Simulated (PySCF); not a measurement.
# Field gradients at the hydrogen positions

C5H13N3Si.
Z-matrix (Å and degrees, GFN2-xTB geometry), rows numbered from 1:
```
C 
C   1  1.5252
C   2  1.5313  1  111.83
C   3  1.4251  2  110.44  1    61.59
N   4  1.1464  3  176.98  2    96.89
Si  3  1.9173  2  114.20  1  -179.34
N   6  1.7262  3  104.16  2   -67.43
N   6  1.7145  3  107.78  2    54.71
C   8  1.4422  6  122.04  3   172.80
H   1  1.0882  2  110.40  3   -59.22
H   1  1.0890  2  110.56  3    60.58
H   1  1.0881  2  110.59  3  -179.35
H   2  1.0918  1  109.69  3   121.29
H   2  1.0919  1  109.22  3  -120.53
H   3  1.0925  2  109.35  1   -56.89
H   6  1.4692  3  109.15  2   167.79
H   7  1.0087  6  118.81  3   -45.11
H   7  1.0076  6  119.89  3   174.96
H   8  1.0085  6  118.95  3   -40.77
H   9  1.0912  8  110.14  6  -154.62
H   9  1.0954  8  112.61  6    84.13
H   9  1.0869  8  108.59  6   -35.62
```

Level: PBE0/pcSseg-1 (PySCF, non-relativistic); Q(2H) = 0.00286 b; rigid geometry, the same for H and D, with no vibrational averaging.

Question: Rank these positions by the coupling χzz of a deuteron there, largest first.
A. H16 (Si–H hydrogen)
B. H10 (methyl hydrogen)
C. H19 (N–H hydrogen)
D. H18 (N–H hydrogen)
E. H12 (methyl hydrogen)
F. H21 (methyl hydrogen)

Answer: D (289 kHz), C (284 kHz), E (212 kHz), B (207 kHz), F (199 kHz), A (104 kHz).

Q: What are Vzz, η and χzz (234.96 MHz × Q × Vzz) at all hydrogens?

A: 
```
atom  bonded to  bond length (Å)  Vzz (au)     η  χzz (kHz)
 H10         C1            1.088    0.3083  0.03        207
 H11         C1            1.089    0.3120  0.03        210
 H12         C1            1.088    0.3150  0.02        212
 H13         C2            1.092    0.2985  0.03        201
 H14         C2            1.092    0.3053  0.04        205
 H15         C3            1.093    0.3038  0.05        204
 H16        Si6            1.469    0.1553  0.05        104
 H17         N7            1.009    0.4197  0.17        282
 H18         N7            1.008    0.4297  0.16        289
 H19         N8            1.008    0.4219  0.18        284
 H20         C9            1.091    0.3041  0.05        204
 H21         C9            1.095    0.2955  0.04        199
 H22         C9            1.087    0.3098  0.07        208
```

Q: Average by the element that carries the hydrogen.

A: on C: 206 kHz over 9 positions, mean bond length 1.091 Å; on Si: 104 kHz over 1 position, mean bond length 1.469 Å; on N: 285 kHz over 3 positions, mean bond length 1.008 Å.

Q: How does χzz go with the bond length over the 9 C–H bonds?

A: A straight-line fit has a slope of -13.4 kHz for each 0.01 Å, with a correlation coefficient of -0.87, over lengths from 1.087 to 1.095 Å. The longer bonds have the smaller couplings here.

Isolated species at its GFN2-xTB geometry (one conformer only). GFN2-xTB bond lengths can be off by several hundredths of an ångström, more for odd bonds, and the gradients follow them. These gradients aren't converged with respect to the basis.

Cost: the PBE0/pcSseg-1 NMR shielding run behind this (22 atoms in its input) took 91 s of wall time on one thread of Arm Neoverse N1, with a peak memory of 1.1 GiB. The host was shared with other jobs.
